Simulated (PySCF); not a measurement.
## Two-component Hartree-Fock for U⁸⁸⁺ (uranium, charge +88)

Start: [He] 2s2. Calculated with PySCF 2.14 in an even-tempered Gaussian basis (16 s from 22 bohr⁻², ratio 2.6; 14 p from 29 bohr⁻², ratio 2.6; 7 d from 29 bohr⁻², ratio 2.8; 4 f from 550 bohr⁻², ratio 2.8): generalised Hartree-Fock with the X2C-1e Hamiltonian and a Gaussian nucleus; spin-orbit coupling (SO) screened by Boettger's factors.

| spinor shell | electrons | ε, screened SO (eV) | weight of nominal j (screened SO) | rms radius, screened SO (bohr) |
| --- | --- | --- | --- | --- |
| 1s1/2 | 2 | -128716.1 | 1.000 | 0.0152 |
| 2s1/2 | 2 | -32435.2 | 1.000 | 0.0596 |

```csv
quantity,screened SO
E (hartree),-12031.55531
M_J,0
⟨J²⟩,0.000
⟨L²⟩,0.000
⟨S²⟩,0.000
```

Breit and QED terms are absent; they matter most for the inner s and p1/2 levels.

Densities and radii are taken from the X2C orbitals without a picture-change correction, which distorts them close to the nucleus.
